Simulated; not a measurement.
One composition, many first guesses: H6Si6, drawn as [SiH]1=[SiH][SiH]=[SiH][SiH]=[SiH]1. Multiplicity 1 throughout.

Start A:

```xyz
12

Si     2.1711    -0.0008    -0.0048
Si     1.1208    -1.8993     0.0004
Si    -1.0678    -1.9049    -0.0188
Si    -2.2220    -0.0021     0.0015
Si    -1.1265     1.8741     0.0070
Si     1.1007     1.9251     0.0254
H      3.6656    -0.0553     0.0082
H      1.8154    -3.1624     0.0199
H     -1.8243    -3.2094    -0.0443
H     -3.6393     0.0595     0.0003
H     -1.8139     3.1747    -0.0111
H      1.8201     3.2008     0.0162
```
Charge 0, spin multiplicity 1.

Calculation: PBE0-D3(BJ)/def2-TZVP, restricted.

```tsv
	start	first stationary point	final structure	point group	ΔE (kcal/mol)
A	flat start with 0.03 A of noise	minimum	same bonds	D3d	0.0
B	flat, all ring bonds of one length, slightly longer	first-order saddle (D6h; mode on Si; against the end: another conformation, Si–Si–Si–Si torsions 0° against 29°)	same bonds	D3d	0.0
C	force-field geometry of the drawing	first-order saddle (D6h; mode on Si; against the end: another conformation, Si–Si–Si–Si torsions 0° against 29°)	same bonds	D3d	0.0
D	flat start with 0.12 A of noise	minimum	same bonds	D3d	0.0
E	flat, all ring bonds of one length	first-order saddle (D6h; mode on Si; against the end: another conformation, Si–Si–Si–Si torsions 0° against 29°)	same bonds	D3d	0.0
```

A symmetric start tends to keep its symmetry and may stop on a saddle point; such points were followed down their imaginary modes. ΔE is the electronic energy of the final structure above the lowest one found. Bonds are judged by distance (1.2 times the sum of covalent radii, 1.32 for bridging hydrogen, 1.5 where pieces are held stiffly; atoms across a flat four-ring of two O, N, S or halogen bridges, and doubly bridged s-block atoms, are not joined). An optimiser finds the nearest stationary point, so a lower structure may exist.
